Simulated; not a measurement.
The numbers below are computed, except where a source is named.
Species: Db7+. Configuration: [Rn] 5f12.

Level of theory: scalar-relativistic Kohn-Sham, exchange-only LDA, spin-polarised, spherical densities, point nucleus; open shells are filled with parallel spins first (spin-orbit coupling, left out, can overturn this in heavy ions) (a radial shooting solver on a logarithmic mesh with Libxc functionals).

Energy parts (hartree):
part                    energy
total              -39477.7518
kinetic             50168.0022
electron-nucleus  -103059.0631
Hartree             13984.0098
exchange             -570.7007

Orbitals (lengths in bohr, moments of r in powers of bohr):
| orbital | occ. | eigenvalue (hartree) | <r> |
|---|---|---|---|
| 1s up | 1 | -5966.415 | 0.01100 |
| 1s down | 1 | -5966.415 | 0.01100 |
| 2s up | 1 | -1180.464 | 0.04620 |
| 2s down | 1 | -1180.463 | 0.04620 |
| 2p up | 3 | -922.1009 | 0.04522 |
| 2p down | 3 | -922.0998 | 0.04522 |
| 3s up | 1 | -312.8472 | 0.1200 |
| 3s down | 1 | -312.8321 | 0.1200 |
| 3p up | 3 | -243.2963 | 0.1279 |
| 3p down | 3 | -243.2800 | 0.1279 |
| 3d up | 5 | -195.9293 | 0.1173 |
| 3d down | 5 | -195.9158 | 0.1173 |
| 4s up | 1 | -88.38804 | 0.2567 |
| 4s down | 1 | -88.37667 | 0.2568 |
| 4p up | 3 | -65.85398 | 0.2837 |
| 4p down | 3 | -65.84337 | 0.2837 |
| 4d up | 5 | -47.81532 | 0.2929 |
| 4d down | 5 | -47.80354 | 0.2929 |
| 4f up | 7 | -30.16715 | 0.2806 |
| 4f down | 7 | -30.15106 | 0.2805 |
| 5s up | 1 | -23.96484 | 0.5135 |
| 5s down | 1 | -23.91980 | 0.5132 |
| 5p up | 3 | -16.59507 | 0.5879 |
| 5p down | 3 | -16.54065 | 0.5876 |
| 5d up | 5 | -10.21963 | 0.6701 |
| 5d down | 5 | -10.16086 | 0.6700 |
| 5f up | 7 | -4.33037 | 0.8483 |
| 5f down | 5 | -4.27418 | 0.8507 |
| 6s up | 1 | -6.45569 | 1.072 |
| 6s down | 1 | -6.41063 | 1.074 |
| 6p up | 3 | -4.52560 | 1.302 |
| 6p down | 3 | -4.49405 | 1.307 |

The highest occupied level is 5f down at -116.31 eV. Spin moment in Bohr magnetons: 2. The density falls to 0.001 e/bohr^3 at r = 2.73 bohr. Summed over all electrons, <r^2> = 35.33 bohr^2, which gives a Langevin (diamagnetic) susceptibility term of -28 x 10^-6 cm^3/mol.

Run time: the run behind this took 0.38 s (wall time) on one thread (processor not recorded).
